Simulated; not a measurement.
Results of a calculation; reference values are marked as such.
Problem. Species: neutral lawrencium. Configuration: [Rn] 5f13 6d1 7s2 7p1 (not the ground configuration). Code: a radial shooting solver on a logarithmic mesh with Libxc functionals. Model: Dirac Kohn-Sham, PBE, spin-unpolarised, spherical densities, point nucleus; open shells fill j = l - 1/2 first. Some entries of the table are withheld. Estimate them.

orbital,occ.,eigenvalue (eV),<r^2> (bohr^2)
1s1/2,2,-153855.3,0.0001856
2s1/2,2,-30060.46,0.002683
2p1/2,2,-29060.96,(1)
2p3/2,4,-22214.75,(2)
3s1/2,2,-7853.524,0.01752
3p1/2,2,(3),0.01556
3p3/2,4,(4),0.02157
3d3/2,4,-5114.442,0.01595
3d5/2,6,-4811.035,0.01750
4s1/2,2,-2132.126,0.07952
4p1/2,2,-1924.565,0.07830
4p3/2,4,-1477.862,0.1035
4d3/2,4,-1162.363,0.1000
4d5/2,6,-1084.780,0.1075
4f5/2,6,(5),0.09571
4f7/2,8,(6),0.09913
5s1/2,2,-504.6874,0.3202
5p1/2,2,-417.9488,0.3396
5p3/2,4,-299.1874,0.4492
5d3/2,4,-175.2361,0.5336
5d5/2,6,-157.8554,0.5773
6s1/2,2,-76.4854,1.510
6p1/2,2,(7),1.851
6p3/2,4,(8),2.721
5f5/2,6,-19.7209,1.089
5f7/2,7,-16.9579,1.164
7s1/2,2,-6.6595,11.82
6d3/2,1,-4.0531,7.611
6d5/2,0,-3.0835,9.244
7p1/2,1,-2.6019,21.03
7p3/2,0,-1.4326,34.27

Solution. 
(1) 2p1/2 <r^2> (bohr^2): 0.001798
(2) 2p3/2 <r^2> (bohr^2): 0.002953
(3) 3p1/2 eigenvalue (eV): -7404.790
(4) 3p3/2 eigenvalue (eV): -5780.885
(5) 4f5/2 eigenvalue (eV): -669.1225
(6) 4f7/2 eigenvalue (eV): -647.1939
(7) 6p1/2 eigenvalue (eV): -49.7500
(8) 6p3/2 eigenvalue (eV): -30.3630

Cost: the run behind this needed 0.34 s of wall time on one thread (processor not recorded).
